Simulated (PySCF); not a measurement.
Choosing a molecule for a target property.

All species are isolated and taken at one optimised geometry, non-relativistic unless stated. Electronic properties by PySCF.

Dipoles, sizes and rotational constants follow the conformer. The torsions of the flexible species, by atom-mapped SMILES:
- `[O:1]=[CH:2][O:3][C@H:4]1[CH:5]=[C:6]([Cl:7])[CH2:8]1`: O1–C2–O3–C4 0°, C2–O3–C4–C5 132°
- `[SiH3:1][O:2][SiH2:3][PH2:4]`: Si1–O2–Si3–P4 59°, H–P4–Si3–O2 82°, H–P4–Si3–O2 175°
- `[CH3:1][CH2:2][PH+:3]([CH3:4])[CH3:5]`: C1–C2–P3–C4 59°

**Question.** Wanted: electronic spatial extent ⟨r²⟩ about the centre of nuclear charge below 230 bohr² (CAM-B3LYP/def2-SVPD) and lowest singlet excitation below 6.1 eV (TDDFT CAM-B3LYP/def2-SVPD), at GFN2-xTB geometries. Which candidate meets both?
A. `CC#P` (C2H3P)
B. `O=CO[C@H]1C=C(Cl)C1` (C5H5ClO2)
C. `Fc1ccc2n[nH]nc2c1` (C6H4FN3)
D. `Fc1cccc2cnnn12` (C6H4FN3)
E. `C[P+](C)(C)C` ([C4H12P]+)
F. `[SiH3]O[SiH2]P` (H7OPSi2)
G. `C1=CP1` (C2H3P)

**Answer.** G. Computed values:
```csv
species,electronic spatial extent ⟨r²⟩ about the centre of nuclear charge,lowest singlet excitation
C1=CP1 (C2H3P),189 bohr²,5.25 eV
CC#P (C2H3P),265 bohr²,4.27 eV
C[P+](C)(C)C ([C4H12P]+),599 bohr²,10.41 eV
[SiH3]O[SiH2]P (H7OPSi2),915 bohr²,6.32 eV
Fc1cccc2cnnn12 (C6H4FN3),1141 bohr²,4.59 eV
Fc1ccc2n[nH]nc2c1 (C6H4FN3),1272 bohr²,4.82 eV
O=CO[C@H]1C=C(Cl)C1 (C5H5ClO2),1525 bohr²,5.94 eV
```

**Question.** Wanted: smallest rotational constant below 4 GHz (GFN2-xTB) and HOMO energy above -8.4 eV (CAM-B3LYP/def2-SVPD), at GFN2-xTB geometries. Which candidate meets both?
A. `O=CO[C@H]1C=C(Cl)C1` (C5H5ClO2)
B. `CC[PH+](C)C` ([C4H12P]+)
C. `C1=CP1` (C2H3P)
D. `Fc1cccc2cnnn12` (C6H4FN3)
E. `CC#P` (C2H3P)

**Answer.** D. Computed values:
```csv
species,smallest rotational constant,HOMO energy
O=CO[C@H]1C=C(Cl)C1 (C5H5ClO2),0.685 GHz,-8.92 eV
Fc1cccc2cnnn12 (C6H4FN3),0.945 GHz,-7.91 eV
CC[PH+](C)C ([C4H12P]+),2.011 GHz,-15.72 eV
CC#P (C2H3P),5.051 GHz,-8.64 eV
C1=CP1 (C2H3P),8.310 GHz,-8.12 eV
```

**Question.** Wanted: lowest triplet excitation (Tamm–Dancoff) between 3.6 eV and 4 eV (TDA CAM-B3LYP/def2-SVPD) and static isotropic polarisability below 47 au (CAM-B3LYP/def2-SVPD), at GFN2-xTB geometries. Which candidate meets both?
A. `O=CO[C@H]1C=C(Cl)C1` (C5H5ClO2)
B. `CC#P` (C2H3P)
C. `C1=CP1` (C2H3P)
D. `[SiH3]O[SiH2]P` (H7OPSi2)
E. `C[P+](C)(C)C` ([C4H12P]+)
F. `n1c2cc(F)ccc2n[nH]1` (C6H4FN3)

**Answer.** C. Computed values:
```
                       species  lowest triplet excitation (Tamm–Dancoff)  static isotropic polarisability
 n1c2cc(F)ccc2n[nH]1 (C6H4FN3)                                   3.07 eV                          87.4 au
                  CC#P (C2H3P)                                   3.29 eV                          48.6 au
                C1=CP1 (C2H3P)                                   3.91 eV                          45.2 au
O=CO[C@H]1C=C(Cl)C1 (C5H5ClO2)                                   4.16 eV                          78.4 au
      [SiH3]O[SiH2]P (H7OPSi2)                                   5.62 eV                          81.7 au
      C[P+](C)(C)C ([C4H12P]+)                                  10.04 eV                          66.1 au
```

**Question.** Wanted: dipole moment below 1 D (CAM-B3LYP/def2-SVPD) and HOMO–LUMO gap above 9 eV (CAM-B3LYP/def2-SVPD), at GFN2-xTB geometries. Which candidate meets both?
A. `C1=CP1`
B. `[SiH3]O[SiH2]P`
C. `O=CO[C@H]1C=C(Cl)C1`
D. `c1cc(F)cc2c1n[nH]n2`

**Answer.** B. Computed values:
```
            species  dipole moment  HOMO–LUMO gap
     [SiH3]O[SiH2]P         0.31 D        9.36 eV
O=CO[C@H]1C=C(Cl)C1         1.17 D        9.52 eV
             C1=CP1         1.38 D        8.82 eV
c1cc(F)cc2c1n[nH]n2         1.60 D        7.46 eV
```

Cost: 8 timed runs behind this (TDDFT CAM-B3LYP/def2-SVPD; inputs of 6 to 17 atoms) needed 3.7 s to 3 min of wall time each (median 36 s), on one thread of Arm Neoverse V1 or Intel Xeon Platinum 8259CL (where recorded). Some hosts were shared, so the times are rough.
